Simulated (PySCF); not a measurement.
Identify the unknown among the candidates.

All candidates are C4H10O4S.

| technique | computed result |
| --- | --- |
| 1H NMR | chemical shifts (computed TMS as zero) by class: 4.89 (2 H), 4.46 (2 H), 3.86 (3 H), 2.68 (3 H) ppm [GIAO PBE0/pcSseg-1] |
| NMR, other nuclei | isotropic shieldings of nuclei other than C and H, by class: 129 (2 O), 268 (1 O), 286 (1 O), 194 (1 S) ppm [GIAO PBE0/pcSseg-1] |
| Dipole | 4.20 D [PBE0/pcSseg-1] |
| 13C NMR | chemical shifts (computed TMS as zero) by class: 99.1 (1 C), 84.0 (1 C), 59.5 (1 C), 42.5 (1 C) ppm [GIAO PBE0/pcSseg-1] |
| Rotational structure | rotational constants A, B, C: 2.565, 0.879, 0.805 GHz [GFN2-xTB] |

Electronic properties: PySCF, gas phase, density fitting. Levels stand in brackets. The structure is a single GFN2-xTB conformer in the gas phase; no vibrational or solvent corrections. NMR classes are plain means over equivalent atoms (diastereotopic ones count apart unless rotation or inversion swaps them), as if these changed places fast.

**Question.** Which candidate is it?
A. `COCOCS(C)(=O)=O`
B. `COCS(=O)(=O)COC`
C. `CC(C)OCS(=O)(=O)O`

**Answer.** A. It is `COCOCS(C)(=O)=O`. Numbering: `[CH3:1][O:2][CH2:3][O:4][CH2:5][S:6]([CH3:7])(=[O:8])=[O:9]`. 4 carbons fall into 4 classes; from least to most shielded: sp3 carbon bearing two oxygens [C3] (99.1 ppm), sp3 carbon bound to oxygen [C5] (84.0 ppm), methoxy carbon [C1] (59.5 ppm), S-methyl carbon [C7] (42.5 ppm). Hydrogen classes from least to most shielded: 2 H on an sp3 carbon bearing two oxygens, C3 (4.89 ppm), 2 H on an sp3 carbon bound to oxygen, C5 (4.46 ppm, a mean of values up to 0.5 ppm apart in this geometry), 3 H on a methoxy carbon, C1 (3.86 ppm, a mean of values up to 2.2 ppm apart in this geometry), 3 H on an S-methyl carbon, C7 (2.68 ppm, a mean of values up to 1.1 ppm apart in this geometry). The other shieldings belong to: 129 ppm, sulfonyl oxygen [O8/O9]; 268 ppm, ether oxygen [O4]; 286 ppm, ether oxygen [O2]; 194 ppm, sulfonyl sulfur [S6]. The optimised geometry has point group C1 and is an asymmetric top.

The others, at the same levels:
- `COCS(=O)(=O)COC` fails: it has 2 carbon classes against 4; its computed 13C shifts are 87.7 (2 C), 60.3 (2 C) ppm, 1H shifts are 4.44 (4 H), 3.98 (6 H) ppm and rotational constant A is 2.307 GHz (against 2.565 GHz).
- `CC(C)OCS(=O)(=O)O` fails: it has 3 carbon classes against 4; its computed 13C shifts are 89.4 (1 C), 73.6 (1 C), 22.0 (2 C) ppm, 1H shifts are 4.76 (2 H), 4.62 (1 H), 4.25 (1 H), 1.28 (6 H) ppm and rotational constant A is 2.687 GHz (against 2.565 GHz).

Each candidate is one conformer, not necessarily the lowest. The conformers computed, where there is a choice (atom-mapped SMILES and torsion angles):
- `[CH3:1][O:2][CH2:3][O:4][CH2:5][S:6]([CH3:7])(=[O:8])=[O:9]`: C1–O2–C3–O4 -68°, O2–C3–O4–C5 -54°, C3–O4–C5–S6 135°, O4–C5–S6–C7 54°
- `[CH3:1][O:2][CH2:3][S:4](=[O:5])(=[O:6])[CH2:7][O:8][CH3:9]`: C1–O2–C3–S4 -79°, O2–C3–S4–O5 -178°, C3–S4–C7–O8 -62°, S4–C7–O8–C9 -80°
- `[CH3:1][CH:2]([CH3:3])[O:4][CH2:5][S:6](=[O:7])(=[O:8])[OH:9]`: C1–C2–O4–C5 176°, C2–O4–C5–S6 -60°, O4–C5–S6–O7 82°, H–O9–S6–C5 -99°

Time and hardware: 3 timed runs behind this (PBE0/pcSseg-1 NMR shielding; inputs of 19 atoms) took 29 to 94 s of wall time each, on one thread of AMD EPYC (where recorded). Some hosts were shared with other jobs.
